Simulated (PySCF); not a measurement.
Order these species by their calculated properties.

All species are isolated and taken at one optimised geometry, non-relativistic unless stated. Electronic properties by PySCF.

The conformers computed, where there is a choice (atom-mapped SMILES and torsion angles):
- `[CH3:1][SiH2:2][C@H:3]([F:4])[SiH2:5][CH2:6][Cl:7]`: C1–Si2–C3–F4 -68°, Si2–C3–Si5–C6 52°, C3–Si5–C6–Cl7 -74°
- `[CH3:1]/[C:2]([SiH3:3])=[P:4]\[CH:5]1[CH2:6][CH2:7]1`: C2–P4–C5–C6 89°
- `[CH2:1]=[CH:2][CH2:3][c:4]1[cH:5][cH:6][cH:7][s:8]1`: C1–C2–C3–C4 -122°, C2–C3–C4–C5 79°
- `[CH3:1][CH2:2][C:3]#[C:4][Si@H:5]([CH3:6])[PH2:7]`: H–P7–Si5–C4 -48°, H–P7–Si5–C4 45°
- `[CH3:1][CH2:2][CH2:3][CH:4]=[O:5]`: C1–C2–C3–C4 180°, C2–C3–C4–O5 0°
- `[F:1][CH:2]([F:3])[CH2:4][SiH3:5]`: F1–C2–C4–Si5 -54°
- `[NH:1][SiH2:2][SeH:3]`: H–N1–Si2–Se3 70°, H–Se3–Si2–N1 -78°
- `[F:1][C:2]([F:3])([F:4])[CH:5]=[Se:6]`: F1–C2–C5–Se6 -122°
- `[PH2:1][SiH2:2][Br:3]`: H–P1–Si2–Br3 -76°, H–P1–Si2–Br3 -169°
- `[CH3:1][B:2]([CH3:3])[CH2:4][N:5]([CH3:6])[SiH2:7][N:8]([CH3:9])[CH3:10]`: C1–B2–C4–N5 -9°, B2–C4–N5–C6 -74°, C4–N5–Si7–N8 140°, N5–Si7–N8–C9 142°
- `[CH3:1][CH:2]([CH3:3])[Si@H:4]1[SiH2:5][Si@H:6]([CH:7]2[CH2:8][CH2:9]2)[SiH2:10]1`: C1–C2–Si4–Si5 -44°, Si5–Si6–C7–C8 -71°
- `[CH2:1]=[CH:2][O:3][CH2:4][CH3:5]`: C1–C2–O3–C4 0°, C2–O3–C4–C5 180°

Question: Rank by HOMO–LUMO gap, highest first (wB97X-D/def2-SVPD at GFN2-xTB geometries).
A. `C=CCc1cccs1`
B. `C[SiH2][C@H](F)[SiH2]CCl`
C. `CCCC=O`
D. `CCC#C[Si@H](C)P`
E. `C/C([SiH3])=P\C1CC1`

Answer: B (11.74 eV), C (10.63 eV), D (10.45 eV), A (9.63 eV), E (8.73 eV).

Question: Rank by HOMO energy, lowest first (wB97X-D/def2-SVPD at GFN2-xTB geometries).
A. `CCCC=O`
B. `CCC#C[Si@H](C)P`
C. `C[SiH2][C@H](F)[SiH2]CCl`
D. `C/C([SiH3])=P\C1CC1`
E. `c1(CC=C)sccc1`

Answer: C (-9.90 eV), A (-9.39 eV), B (-8.81 eV), D (-8.67 eV), E (-8.41 eV).

Question: Rank by dipole moment, lowest first (wB97X-D/def2-SVPD at GFN2-xTB geometries).
A. `C=CCC1=CC=CS1`
B. `C(=O)CCC`
C. `C[SiH2][C@H](F)[SiH2]CCl`
D. `C/C([SiH3])=P\C1CC1`

Answer: A (0.55 D), C (1.14 D), D (2.02 D), B (2.77 D).

Give the two extremes of that set in atomic units.

`C=CCc1cccs1`: 0.22 au; `CCCC=O`: 1.09 au.

Question: Rank by static isotropic polarisability, highest first (wB97X-D/def2-SVPD at GFN2-xTB geometries).
A. `CCCC=O`
B. `P(/C1CC1)=C(\[SiH3])C`
C. `C=CCC1=CC=CS1`
D. `CCC#C[Si@H](C)P`
E. `C[SiH2][C@H](F)[SiH2]CCl`

Answer: D (115.3 au), B (113.4 au), E (103.1 au), C (98.1 au), A (52.4 au).

Question: Rank by smallest rotational constant, highest first (PBE0-D3(BJ)/def2-SVP).
A. `P[SiH2]Br`
B. `[Se]=CC(F)(F)F`
C. `[NH][SiH2][SeH]` [radical]
D. `CN(CB(C)C)[SiH2]N(C)C`
E. `C=COCC`
F. `FC(F)C[SiH3]`
G. `CC([Si@H]1[SiH2][Si@@H]([SiH2]1)C1CC1)C`

Answer: E (2.485 GHz), C (2.284 GHz), F (1.782 GHz), A (1.368 GHz), B (1.129 GHz), D (0.467 GHz), G (0.376 GHz).

Question: Rank by lowest triplet excitation (Tamm–Dancoff), lowest first (TDA wB97X-D/def2-SVPD at GFN2-xTB geometries).
A. `CCC#C[Si@H](C)P`
B. `CCCC=O`
C. `C[SiH2][C@H](F)[SiH2]CCl`
D. `C/C([SiH3])=P\C1CC1`

Answer: D (2.68 eV), B (3.85 eV), A (5.04 eV), C (6.24 eV).

Wall-clock times: PBE0-D3(BJ)/def2-SVP geometry optimisation (7 runs, 7 to 29 atoms), 9.6 s to 12 min each; TDDFT wB97X-D/def2-SVPD (5 runs, 13 to 18 atoms), 8.8 s to 1.7 min each. They ran on one thread of various Arm Neoverse and Intel Xeon processors (where recorded). The times give a sense of scale, and aren't a controlled comparison. Some hosts were shared with other jobs.
